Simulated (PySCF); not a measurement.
# An elementary step

Start structure (CH₄F₂Si, closed shell), relaxed at PBE0-D4/def2-TZVP:

```xyz
8
angstrom
Si -1.2248 0.4185 -0.4796
C 0.6224 0.7927 -0.3910
H -1.0135 -1.6540 1.0609
F -0.9969 -0.9257 1.6387
F -1.1267 -1.1642 -0.9380
H 0.9532 1.0161 -1.4155
H 1.2229 -0.0427 -0.0225
H 0.8220 1.6821 0.2127
```

The step: CH₃FSi ([CH3][Si][F]) + HF → SiF₂ + CH₄; bonds formed: Si1–F4, C2–H3; bonds broken: Si1–C2, H3–F4. Program: PySCF 2.14 with density fitting (its default auxiliary sets; JK sets also for MP2 and CCSD(T)). Basis: def2-TZVPP and def2-QZVPP. Cores are frozen in the correlated methods. Extrapolation: Hartree–Fock as exp(−7.88 √X), correlation as X^−2.97. Energies below are by CCSD(T) at an estimated basis limit (MP2 extrapolated from triple and quadruple zeta, plus CCSD(T) − MP2 in triple zeta).

(1) What are the electronic barrier and the energy of the step, from the start structure to the end structure? (To be estimated.)

No T1 diagnostic of these runs exceeds 0.014. The restricted Hartree–Fock reference is unstable towards an unrestricted one at one or more of these structures.

Answers

(1) The calculation gives: Barrier 57.8 kJ/mol; step energy -188.6 kJ/mol (downhill); reverse barrier, their difference, 246.4 kJ/mol. Barrier and step energy count from the start structure, the reverse barrier from the end structure.

The saddle point: One imaginary mode of 830i cm⁻¹.
```
  pair  start (Å)  saddle (Å)  end (Å)
Si1–F4       2.52        1.99     1.60
 C2–H3       3.28        1.48     1.09
Si1–C2       1.89        2.06     3.43
 H3–F4       0.93        1.09     2.94
```

Zero-point energy (harmonic, PBE0-D4): ZPE is 129.9 kJ/mol at the start and 124.7 kJ/mol at the saddle, so the barrier goes from 57.8 to 52.5 kJ/mol.

Labels in which every atom is bracketed show which atoms are joined, not bond orders.

For scale, one of the runs: CCSD(T)/def2-TZVPP, 191 basis functions, launched by `OMP_NUM_THREADS=4 python run.py`. Time: 4.5 min of wall clock on 4 CPU threads of an Intel Xeon Platinum 8375C; the host was shared. Peak host memory: 2.4 GiB.
